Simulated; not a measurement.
Input and output for C3H5In.

```yaml
crystal:
  periodic: [false, false, false]
  atoms:
    - {symbol: C, position_ang: [0.175108, 0.952473, -0.848694]}
    - {symbol: C, position_ang: [0.255956, -0.433647, -0.434453]}
    - {symbol: C, position_ang: [0.350046, -1.604001, -0.150062]}
    - {symbol: In, position_ang: [-0.754257, -1.023241, 2.390488]}
    - {symbol: H, position_ang: [0.557763, 1.058988, -1.867820]}
    - {symbol: H, position_ang: [-0.856935, 1.303838, -0.819094]}
    - {symbol: H, position_ang: [0.759357, 1.588338, -0.182520]}
    - {symbol: H, position_ang: [0.482401, -2.652309, -0.017293]}
    - {symbol: H, position_ang: [-0.881039, 0.763261, 1.912351]}
basis:
  gaussian: {orbitals: def2-TZVPP, fitting: {mean_field: cc-pVTZ-jkfit}, final_grid: {core_spheres: 20, valence_spheres: 16, degree: 47}}
total_charge: 1
magnetization: {spin_polarized: false, initial_magnetization: 1}
hamiltonian: {xc: {name: wB97X-V}}
scf: {lower_state_search: off}
```

```sh
$ dft run in.yaml --threads 2 --pin off --events-out ev --progress --plain --max-ram 4352MiB
```

Shortened log:

```
Functional definition: wB97X-V
  name "wB97X-V"
  cite "Mardirossian & Head-Gordon, Phys. Chem. Chem. Phys. 16, 9904 (2014) doi:10.1039/C3CP54374A"
  cite "Becke, J. Chem. Phys. 107, 8554 (1997) doi:10.1063/1.475007"
  cite "Vydrov & Van Voorhis, J. Chem. Phys. 133, 244103 (2010) doi:10.1063/1.3521275"
  parameter omega = 0.3/bohr
  parameter cx = 0.167
  parameter cx1 = 0.603
  parameter cx2 = 1.194
  parameter css0 = 0.556
  parameter css1 = -0.257
  parameter cos0 = 1.219
  parameter cos1 = -1.850
  parameter b = 6.0
  parameter c = 0.01
  exchange = spin_sum(e_x_unif_sr(omega)*poly(b97_u_x, 1 - cx, cx1, cx2)) + cx*exact_x_sr(omega) + exact_x_lr(omega)
  correlation = spin_sum(e_c_pw_same_spin*poly(b97_u_same, css0, css1))
      + integral(e_c_pw_opposite_spin*poly(b97_u_opposite, cos0, cos1)) + vv10(b, c)
these checks for a lower state are left out or cut short: stability, starts, cluster_reference, orbital_swaps, neighbouring_geometries, increment
Error: <dir> the basis set cc-pVTZ-JKFIT has no functions for In
```
